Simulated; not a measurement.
Isolated molecules relaxed with PBE0-D4/def2-TZVP; ΔE leaves out vibrations. CCSD(T)/CBS is the MP2 limit (def2-TZVPP, def2-QZVPP) plus CCSD(T) − MP2 in def2-TZVPP, frozen cores. This one scheme is used for every species. Double bonds are as drawn, so ΔE can hold a change between cis and trans. DFT in def2-TZVPP. B3LYP here is the variant with VWN-RPA as its local correlation; programs differ in this.

Reaction (formal exchange of groups at the Si–Al bond): `[F][Al]([F])[SiH3]` + `C/C(Cl)=C/F` → `C/C(Cl)=C(\F)[SiH3]` + `[F][AlH][F]`

`[F][Al]([F])[SiH3]`:

Cartesian coordinates in Å:
```
F -0.026 -2.493 0.869
Al -0.598 -1.224 -0.005
F -1.946 -1.488 -0.907
Si 0.479 0.955 0.014
H 0.907 1.313 -1.365
H 1.667 0.954 0.906
H -0.484 1.985 0.488
```

`C/C(Cl)=C/F`:

Z-matrix (Å, degrees):
```
C
C 1 1.485
H 1 1.093 2 110.7
H 1 1.092 2 110.5 3 -120.3
H 1 1.093 2 110.7 3 119.3
Cl 2 1.723 1 116.4 3 -59.7
C 2 1.324 1 123.5 3 120.3
F 7 1.329 2 123.3 1 180.0
H 7 1.083 2 123.0 1 0.0
```

`C/C(Cl)=C(\F)[SiH3]`:

Cartesian coordinates in Å:
```
C 1.305 1.454 -0.819
C 0.346 0.680 0.005
Cl -0.227 1.462 1.439
C -0.118 -0.544 -0.238
F 0.324 -1.167 -1.357
Si -1.336 -1.515 0.817
H 0.855 2.393 -1.149
H 1.602 0.874 -1.693
H 2.196 1.702 -0.237
H -1.544 -2.815 0.133
H -0.780 -1.739 2.174
H -2.623 -0.786 0.924
```

`[F][AlH][F]`:

Z-matrix (Å, degrees):
```
Al
F 1 1.639
F 1 1.639 2 118.0
H 1 1.559 2 121.0 3 180.0
```

| level | ΔE (kJ/mol) |
| --- | --- |
| r2SCAN-D4 | 15.9 |
| B3LYP-D4 | 12.9 |
| r2SCAN | 17.2 |
| B3LYP | 20.4 |
| HF/def2-TZVPP | 17.8 |
| CCSD/def2-TZVPP | 15.6 |
| CCSD(T)/def2-TZVPP | 13.5 |
| MP2/CBS(def2) | 2.8 |

Task: What does CCSD(T)/CBS give? (Best estimate.)

Result: the program gave: +11.7 kJ/mol. The listed levels differ from it by 4.2, 1.2, 5.5, 8.7, 6.1, 3.9, 1.8, -8.9 kJ/mol.

Largest T1 diagnostic among the species: 0.014.

In def2-TZVPP, CCSD(T) changes the Hartree–Fock value by −4.3 kJ/mol (the triples alone add −2.1 kJ/mol) and MP2 changes it by −13.3 kJ/mol. The D4 term adds −7.5 kJ/mol with B3LYP and −4.1 kJ/mol with PBE0; it sums over pairs of atoms, weighted by their polarisabilities, and B3LYP, whose exchange is more repulsive, gets the larger term.

CCSD(T)/CBS has its own doubt, a few kJ/mol and more with outer-core shells, so smaller differences from it don't rank the levels.

Wall times of runs on species here (4 to 12 atoms): PBE0-D4/def2-TZVPP single point (4 runs), 1.6 to 3.3 s each on 2 threads, plus one NVIDIA H100 GPU for one of the runs; r2SCAN-D4/def2-TZVPP single point (4 runs), 2.6 to 4.9 s each on 2 threads, plus one NVIDIA H100 GPU for one of the runs; PBE0-D4/def2-TZVP relaxation (4 runs), 9.5 to 18 s each on 2 threads, plus one NVIDIA H100 GPU for 2 of the runs; PBE0-D4/def2-TZVP vibrational analysis (2 runs), 21 to 77 s each on 2 threads. The processor was AMD EPYC 7R13 (where recorded). Some hosts and some GPUs were shared with other jobs. The program was a development build.
